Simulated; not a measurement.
The mendelevium ion Md2+, configuration [Rn] 5f13 (the NIST ground configuration).

All-electron calculation, Dirac Kohn-Sham, PBE, spin-unpolarised, spherical densities, finite nucleus; open shells fill j = l - 1/2 first; Fermi nuclear charge, rms radius 5.89 fm (estimated from 0.836 A^(1/3) + 0.57 fm). Program: a radial shooting solver on a logarithmic mesh with Libxc functionals.

Energy parts (eV):
part                       energy
total                  -974452.17
kinetic                1263215.34
electron-nucleus      -2579438.93
Hartree                 357327.92
exchange-correlation    -15556.50

Orbitals (lengths in bohr, moments of r in powers of bohr; <r^-3> diverges for s and p1/2; r(90%) holds 90 % of the orbital's charge):
| orbital | occ. | eigenvalue (eV) | r(90%) | <r^-3> |
|---|---|---|---|---|
| 1s1/2 | 2 | -145778.6 | 0.0221 | - |
| 2s1/2 | 2 | -28254.43 | 0.0777 | - |
| 2p1/2 | 2 | -27381.33 | 0.0666 | - |
| 2p3/2 | 4 | -21223.03 | 0.0819 | 49880 |
| 3s1/2 | 2 | -7346.043 | 0.189 | - |
| 3p1/2 | 2 | -6935.789 | 0.181 | - |
| 3p3/2 | 4 | -5482.587 | 0.209 | 12900 |
| 3d3/2 | 4 | -4836.857 | 0.186 | 2318 |
| 3d5/2 | 6 | -4559.840 | 0.194 | 1678 |
| 4s1/2 | 2 | -1977.221 | 0.393 | - |
| 4p1/2 | 2 | -1784.765 | 0.393 | - |
| 4p3/2 | 4 | -1388.526 | 0.448 | 3585 |
| 4d3/2 | 4 | -1084.903 | 0.449 | 616.8 |
| 4d5/2 | 6 | -1014.963 | 0.464 | 433.0 |
| 4f5/2 | 6 | -614.8493 | 0.456 | 112.9 |
| 4f7/2 | 8 | -595.3054 | 0.463 | 104.2 |
| 5s1/2 | 2 | -465.6968 | 0.785 | - |
| 5p1/2 | 2 | -385.4844 | 0.814 | - |
| 5p3/2 | 4 | -282.0728 | 0.930 | 928.6 |
| 5d3/2 | 4 | -164.7089 | 1.04 | 137.4 |
| 5d5/2 | 6 | -149.4806 | 1.08 | 94.38 |
| 5f5/2 | 6 | -21.2651 | 1.71 | 13.14 |
| 5f7/2 | 7 | -19.1164 | 1.79 | 11.63 |
| 6s1/2 | 2 | -76.2230 | 1.76 | - |
| 6p1/2 | 2 | -52.3501 | 1.99 | - |
| 6p3/2 | 4 | -36.7324 | 2.41 | 127.9 |
| 6d3/2 | 0 | -13.4721 | 3.93 | 7.623 |
| 6d5/2 | 0 | -12.6654 | 4.15 | 4.881 |
| 7s1/2 | 0 | -15.9200 | 4.55 | - |

The highest occupied level is 5f7/2 at -19.116 eV. The density falls to 0.001 e/bohr^3 at r = 3.49 bohr.

The run behind this took 0.2 s (wall time) on one thread (processor not recorded).
